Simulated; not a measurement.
Coupled-cluster diagnostics for Ni₂O₂.

Geometry of the singlet (PBE-D4/def2-SVP):

```xyz
4

Ni    0.3096    0.4110   -0.1056
Ni   -1.0175   -1.4065   -0.0016
O    -0.4279   -0.3815    1.2123
O     1.1358    1.3770   -1.1050
```

Correlated methods freeze 12 core orbitals; core or outer-core shells of Ni are correlated, in sets that lack core-valence functions. At PBE0-D4/def2-TZVP a quintet of charge 0 lies 1.72 eV below the restricted singlet, each at its own geometry. The structure comes from a short search, and lower isomers may exist.

Problem. Estimate the CCSD(T) correlation energy, the shares of MP2 and (T), T1 and the reference's ⟨S²⟩ for: charge 0, singlet, own geometry in def2-TZVP; and the rough time on 4 threads of Arm Neoverse V2 on a shared host.

Solution. 
```json
{"state": "charge 0, singlet, own geometry", "basis": "def2-TZVP", "correlation (eV)": "-53.894", "MP2 share (%)": "91.4", "(T) share (%)": "12.7", "T1": "0.184", "⟨S²⟩ (pure)": "0.00 (0.00)", "wall time": "6.7 min", "remarks": "flagged by the program, large T1, restricted SCF unstable"}
```
Customary marks for T1 are 0.02 (closed shells), 0.045 (open shells) and about 0.05 (3d metals). T1 exceeds 0.02 in 1 of 1 rows and 0.045 in 1; the higher it lies, the less the single-reference result can be trusted.
